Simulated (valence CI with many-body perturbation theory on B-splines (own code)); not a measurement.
**Es58+: what the settings do**

Calculated by relativistic CI+MBPT: five valence electrons over a frozen Dirac-Fock core [Kr], radial functions for each j: 6 s, 6 p, 5 d, 5 f, 1 g, with the one-electron correlation potential Σ1, the two-electron term Σ2, the three-electron term Σ3, Breit, model QED; selected CI, second order for the rest, scaled by the run's own slope (own B-spline code, finite nucleus).

No measured spectrum was set against this ion. As an estimate, large intervals hold to a few tenths of a per cent, small ones and those within an open d or f shell to about a per cent. Only levels of the ground parity were solved; by the run's estimate the other parity begins above the list, which can be wrong where configurations are misplaced.

The reference run has the lowest level (4d3/2^4 4d5/2) J=5/2 and an ionisation energy of 3696.32 eV. Its largest variational space holds 9999 state functions.

Levels are named by their leading jj configuration (3d3/2^4 stands for four electrons in 3d with j = 3/2), which in mixed levels can hold well under half, so a name can repeat and another be missing. Letters in brackets count levels of one name in rising energy.

Changed runs:
A. lowest core n in screening and Σ2 2 → 1
B. Davidson tolerance 2e-05 → 0.0003
C. Breit term on → off; QED terms on → off; lowest core n in screening and Σ2 2 → 1
D. box radius (bohr) 2.531 → 0.38 (bad on purpose)

Excitation energies of the reference run in cm⁻¹, and shifts in cm⁻¹:

```csv
Level,Reference,A,B,C
(4d3/2^3 4d5/2^2) J=5/2 [a],610886,-0.1,0,+8962
(4d3/2^3 4d5/2^2) J=7/2 [a],664335,-0.2,0,+10439
(4d3/2^3 4d5/2^2) J=3/2 [a],673153,-0.2,0,+8532
(4d3/2^3 4d5/2^2) J=11/2,675279,-0.2,0,+13678
(4d3/2^3 4d5/2^2) J=9/2,699594,-0.2,0,+11833
(4d3/2^3 4d5/2^2) J=5/2 [b],718225,-0.2,0,+10363
(4d3/2^3 4d5/2^2) J=7/2 [b],736590,-0.3,0,+10635
(4d3/2^3 4d5/2^2) J=1/2,740624,-0.3,0,+9021
(4d3/2^3 4d5/2^2) J=3/2 [b],826619,-0.3,0,+8287
(4d3/2^2 4d5/2^3) J=5/2 [a],1268360,-0.2,0,+17783
(4d3/2^2 4d5/2^3) J=7/2 [a],1312780,-0.3,0,+19485
(4d3/2^2 4d5/2^3) J=11/2,1318860,-0.3,0,+22557
Ionisation energy (eV),3696.32,0,0,+2.12
```

No effect on these energies: B.

Run D: It gave no result. The program said: "need at least one array to concatenate".

Timing: 5 timed runs behind this (1 unconverged or failed) lasted 18 to 51 s of wall time each (median 49 s), on one thread of AMD EPYC 7R32 (Zen 2). The hosts were shared, so the times are rough.
